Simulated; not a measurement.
input.yaml

```yaml
crystal:
  periodic: [false, false, false]
  atoms:
    - { symbol: C, position_ang: [-0.24859, 0.25146, -0.17004] }
    - { symbol: S, position_ang: [-0.34054, -1.13684, 0.93688] }
    - { symbol: Te, position_ang: [1.7815, -0.39584, 0.10883] }
    - { symbol: H, position_ang: [-0.51562, 1.1996, 0.26983] }
    - { symbol: H, position_ang: [-0.67675, 0.08161, -1.14549] }
magnetization:
  spin_polarized: true
basis:
  gaussian: { orbitals: def2-SVP }
hamiltonian:
  xc: hf
relax:
  f_tol: 0.02
  max_steps: 40
```

Run as:

```bash
$ dft run input.yaml --threads 1 --pin off --max-ram 2048MiB --backend cpu --events-out ev --progress --plain --runs-dir out
```

Hardware: 1 thread of Arm Neoverse V1, with other jobs on the host.

Problem. Roughly how long does this run take, and how much memory?

Solution. 14 s, with a peak of 0.17 GiB, for 5 ionic steps.
